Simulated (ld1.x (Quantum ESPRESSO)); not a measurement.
## titanium PAW: all-electron and pseudo phase curves

Ti (Z = 22), PAW, made with ld1.x (Quantum ESPRESSO) 7.5 (LDA (PZ), fully relativistic). Core [Ne], reference 3s2 3p6 3d2 4s0 4p0 (charge +2). Waves: 3s (bound): rcut 1.75, rcutus 1.90 bohr; 4s (bound, empty): rcut 1.75, rcutus 1.90 bohr; 3p (bound): rcut 1.45, rcutus 1.75 bohr; 4p (bound, empty): rcut 1.45, rcutus 1.75 bohr; 3d (bound): rcut 1.65, rcutus 2.05 bohr; 3d channel at 3.15 Ry: rcut 1.65, rcutus 2.05 bohr. Local part: all-electron potential smoothed inside 1.45 bohr (lloc = -1). Core correction: a·sin(br)/r model core inside 1.40 bohr. Augmentation charge: PSQ, inside the norm-conserving radii.

Open shells are filled in proportion to 2j + 1 (rel_dist='average').

The phase is arctan(r·u′/u) with u = r·R(r), unwrapped; energies in Ry, scanned from -8 to 5 Ry. A pole is an energy at which the radial function vanishes at the test radius. The pseudo phase is shifted by a multiple of π to meet the all-electron one at the reference energy, and phase errors are pseudo minus all-electron; the curves can meet again beyond the range given. Levels narrower than the energy grid can be missing from the lists of poles.

Task: For each channel, where are the poles, and over which energies does the pseudopotential scatter like the atom?

Result:

```csv
channel,radius (bohr),reference energy (Ry),"poles, all-electron","poles, pseudo",unbroken range about the reference energy with phases within 0.05 rad,phase error 1 Ry above the reference energy (rad)
s,2.26,-1.24,"-5.65, 3.12","-5.65, 3.24",the whole range,+0.002
p1/2,2.26,-0.91,"-3.88, 4.11","-3.88, 1.10",below -0.3,-0.269
p3/2,2.26,-0.91,"-3.82, 4.16","-3.83, 0.98",-4.2 to -0.3,-0.341
d3/2,2.26,-1.47,-1.00,-1.00,the whole range,-0.003
d5/2,2.26,-1.46,-0.99,-0.99,the whole range,-0.003
```

The ghost test of this file was not conclusive.

Phases in the d3/2 channel:

| E (Ry) | all-electron | pseudo |
| --- | --- | --- |
| -8.00 | 1.401 | 1.401 |
| -7.76 | 1.398 | 1.398 |
| -7.52 | 1.395 | 1.395 |
| -7.28 | 1.392 | 1.391 |
| -7.04 | 1.388 | 1.387 |
| -6.80 | 1.384 | 1.383 |
| -6.56 | 1.380 | 1.379 |
| -6.32 | 1.375 | 1.375 |
| -6.08 | 1.370 | 1.369 |
| -5.84 | 1.365 | 1.364 |
| -5.60 | 1.359 | 1.358 |
| -5.36 | 1.353 | 1.352 |
| -5.12 | 1.346 | 1.345 |
| -4.88 | 1.339 | 1.337 |
| -4.64 | 1.330 | 1.329 |
| -4.40 | 1.320 | 1.319 |
| -4.16 | 1.309 | 1.308 |
| -3.92 | 1.297 | 1.295 |
| -3.68 | 1.282 | 1.280 |
| -3.44 | 1.264 | 1.262 |
| -3.20 | 1.242 | 1.240 |
| -2.96 | 1.213 | 1.211 |
| -2.72 | 1.174 | 1.171 |
| -2.48 | 1.116 | 1.113 |
| -2.24 | 1.021 | 1.018 |
| -2.00 | 0.828 | 0.824 |
| -1.76 | 0.292 | 0.288 |
| -1.52 | -0.816 | -0.816 |
| -1.28 | -1.350 | -1.351 |
| -1.04 | -1.548 | -1.550 |
| -0.80 | -1.653 | -1.656 |
| -0.56 | -1.725 | -1.728 |
| -0.32 | -1.784 | -1.788 |
| -0.08 | -1.839 | -1.844 |
| 0.16 | -1.898 | -1.903 |
| 0.40 | -1.965 | -1.972 |
| 0.64 | -2.050 | -2.058 |
| 0.88 | -2.164 | -2.175 |
| 1.12 | -2.330 | -2.345 |
| 1.36 | -2.584 | -2.604 |
| 1.60 | -2.964 | -2.986 |
| 1.84 | -3.420 | -3.438 |
| 2.08 | -3.806 | -3.816 |
| 2.32 | -4.066 | -4.070 |
| 2.56 | -4.234 | -4.235 |
| 2.80 | -4.346 | -4.346 |
| 3.04 | -4.425 | -4.425 |
| 3.28 | -4.484 | -4.484 |
| 3.52 | -4.530 | -4.530 |
| 3.76 | -4.566 | -4.567 |
| 4.00 | -4.597 | -4.598 |
| 4.24 | -4.622 | -4.624 |
| 4.48 | -4.645 | -4.646 |
| 4.72 | -4.665 | -4.667 |
| 4.96 | -4.682 | -4.685 |

Run time: the run behind this took 3.9 s (wall time) on one thread (processor not recorded).
